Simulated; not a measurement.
All-electron atom: At I in [Hg] 6p5.

Method: scalar-relativistic Kohn-Sham, LDA (Slater exchange, Perdew-Wang correlation), spin-polarised, spherical densities, point nucleus; open shells are filled with parallel spins first (spin-orbit coupling, left out, can overturn this in heavy ions); computed with a radial shooting solver on a logarithmic mesh with Libxc functionals.

Energy parts (hartree):
| part | energy |
|---|---|
| total | -22855.9614 |
| kinetic | 26122.9116 |
| electron-nucleus | -57297.4836 |
| Hartree | 8717.8455 |
| exchange-correlation | -399.2348 |

Orbitals (lengths in bohr, moments of r in powers of bohr; <r^-3> diverges for s and p1/2):
\begin{tabular}{lrrrr}
orbital & occ. & eigenvalue (hartree) & <1/r> & <r^-3> \\ \hline
1s up & 1 & -3523.192 & 107.3 & - \\
1s down & 1 & -3523.192 & 107.3 & - \\
2s up & 1 & -638.7623 & 25.23 & - \\
2s down & 1 & -638.7619 & 25.23 & - \\
2p up & 3 & -543.2987 & 21.85 & 34170 \\
2p down & 3 & -543.2982 & 21.85 & 34170 \\
3s up & 1 & -155.8370 & 9.338 & - \\
3s down & 1 & -155.8365 & 9.338 & - \\
3p up & 3 & -128.7668 & 8.369 & 8035 \\
3p down & 3 & -128.7664 & 8.369 & 8035 \\
3d up & 5 & -102.4255 & 7.832 & 952.2 \\
3d down & 5 & -102.4251 & 7.832 & 952.2 \\
4s up & 1 & -36.67374 & 4.042 & - \\
4s down & 1 & -36.67306 & 4.042 & - \\
4p up & 3 & -27.80962 & 3.611 & 2020 \\
4p down & 3 & -27.80889 & 3.611 & 2020 \\
4d up & 5 & -17.95236 & 3.254 & 213.8 \\
4d down & 5 & -17.95155 & 3.255 & 213.8 \\
4f up & 7 & -7.16033 & 2.883 & 45.02 \\
4f down & 7 & -7.15945 & 2.883 & 45.02 \\
5s up & 1 & -6.86261 & 1.747 & - \\
5s down & 1 & -6.86076 & 1.747 & - \\
5p up & 3 & -4.29675 & 1.501 & 413.0 \\
5p down & 3 & -4.29462 & 1.502 & 413.1 \\
5d up & 5 & -1.46203 & 1.169 & 31.01 \\
5d down & 5 & -1.45758 & 1.171 & 31.11 \\
6s up & 1 & -0.73011 & 0.6632 & - \\
6s down & 1 & -0.71373 & 0.6651 & - \\
6p up & 3 & -0.25974 & 0.4869 & 40.44 \\
6p down & 2 & -0.24237 & 0.4845 & 40.12 \\
\end{tabular}

The highest occupied level is 6p down at -6.595 eV. The density falls to 0.001 e/bohr^3 at r = 4.66 bohr.

Cost: the calculation behind this took 0.41 s of wall time on one thread (processor not recorded).
